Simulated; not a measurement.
Consider the ligand exchange at a Ga–Se bond: `[CH3][Ga]([CH3])[SeH]` + NH₃ → `[CH3][Ga]([CH3])[NH2]` + H₂Se.

Gas-phase electronic energies from the program, PBE0-D4/def2-TZVP geometries. CCSD(T)/CBS is the MP2 limit (def2-TZVPP, def2-QZVPP) plus CCSD(T) − MP2 in def2-TZVPP, frozen cores. This one scheme is used for every species. Functionals use def2-TZVPP. HSE06 is defined as in plane-wave codes. For Ga, Se outer-core shells are correlated without core-valence functions, which leaves a few kJ/mol of doubt a bond. Scalar relativity is left out up to krypton. One conformer a species, not always the lowest.

(1) Is it downhill or uphill in electronic energy at CCSD(T)/CBS, and by how much? (An estimate is asked.)

(2) What do these levels give: LDA (SPW92), B97M-V, HSE06-D4, CAM-B3LYP-D4, MP2/def2-SVP, CCSD(T)/def2-TZVPP? (An estimate is asked.)

Largest T1 diagnostic among the species: 0.012.

Answers

(1) The program gave: Uphill: ΔE = +68.8 kJ/mol.

(2) The program gave: LDA (SPW92) 65.0, B97M-V 70.4, HSE06-D4 77.4, CAM-B3LYP-D4 64.2, MP2/def2-SVP 62.1, CCSD(T)/def2-TZVPP 68.5 kJ/mol.

At CCSD(T), def2-SVP lies −10.6 kJ/mol from the extrapolated value and def2-TZVPP −0.3 kJ/mol. Leaving LDA and LC-ωPBE aside and taking each functional with its dispersion term where it has one, the values spread over 13.2 kJ/mol, from CAM-B3LYP-D4 to HSE06-D4. LDA lies −7.7 kJ/mol from PBE without D4.

Wall-clock times of runs on species here (3 to 12 atoms): LC-wPBE/def2-TZVPP single point (2 runs), 0.72 to 0.75 s each on 2 threads; CCSD(T)/def2-TZVPP single point (4 runs), 1.4 s to 5.6 min each on 2 to 4 threads. They ran on AMD EPYC 7R13 or Arm Neoverse V2 (where recorded). Some hosts were shared, and the program was a development build.
